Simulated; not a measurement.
All-electron atom: Fm+ in [Rn] 5f12 7s1 (the NIST ground configuration). Calculated with a radial shooting solver on a logarithmic mesh with Libxc functionals: Dirac Kohn-Sham, PBE, spin-unpolarised, spherical densities, finite nucleus; open shells are shared between the two j in proportion to 2j + 1; Fermi nuclear charge, rms radius 5.89 fm (estimated from 0.836 A^(1/3) + 0.57 fm).

Unscreened Slater integrals over Kohn-Sham orbitals (cm^-1). Large and small components are both included. Empty in this configuration: 6d3/2.

integral          value
F0(7s1/2,7s1/2)   56521
F0(7s1/2,5f7/2)   71618
G3(7s1/2,5f7/2)  4105.4
F0(7s1/2,5f5/2)   71851
G3(7s1/2,5f5/2)  3739.9
F0(7s1/2,6p3/2)   69036
G1(7s1/2,6p3/2)  9118.2
F0(7s1/2,6d3/2)   60896
G2(7s1/2,6d3/2)   25298
F0(5f7/2,5f7/2)  176770
F2(5f7/2,5f7/2)   85940
F4(5f7/2,5f7/2)   55655
F6(5f7/2,5f7/2)   40721
F0(5f7/2,5f5/2)  180100
F2(5f7/2,5f5/2)   87762
F4(5f7/2,5f5/2)   56907
G2(5f7/2,5f5/2)   87608
G4(5f7/2,5f5/2)   56828
G6(5f7/2,5f5/2)   41610
F0(5f7/2,6p3/2)  134210
F2(5f7/2,6p3/2)   56384
G2(5f7/2,6p3/2)   35866
G4(5f7/2,6p3/2)   26310
F0(5f7/2,6d3/2)   88392
F2(5f7/2,6d3/2)   25166
G3(5f7/2,6d3/2)   10637
G5(5f7/2,6d3/2)  7823.5
F0(5f5/2,5f5/2)  183600
F2(5f5/2,5f5/2)   89767
F4(5f5/2,5f5/2)   58305
F0(5f5/2,6p3/2)  135590
F2(5f5/2,6p3/2)   55814
G2(5f5/2,6p3/2)   34048
G4(5f5/2,6p3/2)   25206
F0(5f5/2,6d3/2)   88816
F2(5f5/2,6d3/2)   24340
G1(5f5/2,6d3/2)   13475
G3(5f5/2,6d3/2)  9709.9
F0(6p3/2,6p3/2)  117180
F2(6p3/2,6p3/2)   63642
F0(6p3/2,6d3/2)   83715
F2(6p3/2,6d3/2)   37187
G1(6p3/2,6d3/2)   41114
G3(6p3/2,6d3/2)   25166
F0(6d3/2,6d3/2)   68617
F2(6d3/2,6d3/2)   34500

The run behind this took 0.29 s (wall time) on one thread (processor not recorded).
